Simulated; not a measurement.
The numbers below are computed, except where a source is named.
How relativity changes the ionisation of neutral americium ([Rn] 5f7 7s2) to Am+ ([Rn] 5f7 7s1). Spin-unpolarised spherical Kohn-Sham, BLYP, point nucleus unless stated (finite: rms radius 5.9048 fm), a radial shooting solver on a logarithmic mesh with Libxc functionals. A level marked "c x" has the speed of light scaled by that factor and shares open shells by 2j + 1; other Dirac levels either fill j = l - 1/2 first or share by 2j + 1.

| level | E(Am) (hartree) | E(Am+) (hartree) | IE (eV) | HOMO | <r> HOMO (bohr) |
|---|---|---|---|---|---|
| non-rel. | -27701.0306 | -27700.8361 | 5.293 | 7s | 4.763 |
| scalar-rel. | -30391.7427 | -30391.5088 | 6.365 | 5f | 1.371 |
| scalar-rel., finite nucleus | -30367.3890 | -30367.1555 | 6.355 | 5f | 1.370 |
| Dirac, 2j+1 shares | -30522.2848 | -30522.0503 | 6.382 | 5f7/2 | 1.413 |
| Dirac, low j first | -30522.4106 | -30522.1771 | 6.355 | 5f7/2 | 1.433 |
| Dirac, 2j+1 shares, finite nucleus | -30497.3896 | -30497.1555 | 6.371 | 5f7/2 | 1.412 |
| Dirac, c x 1.5 | -28759.1145 | -28758.9076 | 5.632 | 7s1/2 | 4.508 |
| Dirac, c x 2 | -28267.6997 | -28267.4988 | 5.467 | 7s1/2 | 4.627 |

NIST Atomic Spectra Database: 5.974 eV (measured). The relativistic part of the total energy of Am is -2796 hartree (Dirac, 2j+1 shares, finite nucleus), 10 % of the non-relativistic value. Spin polarisation and multiplet splitting of open shells are left out at every level.

Beside tabulated values, note that relativity, absent from the non-relativistic runs, is large for the heavy elements, and spin-unpolarised runs miss the spin-polarisation part of the exchange energy of open shells, and scalar-relativistic runs lack spin-orbit coupling.

Timing: 16 timed runs behind this took 0.14 to 0.27 s of wall time each (median 0.23 s), on one thread (processor not recorded).
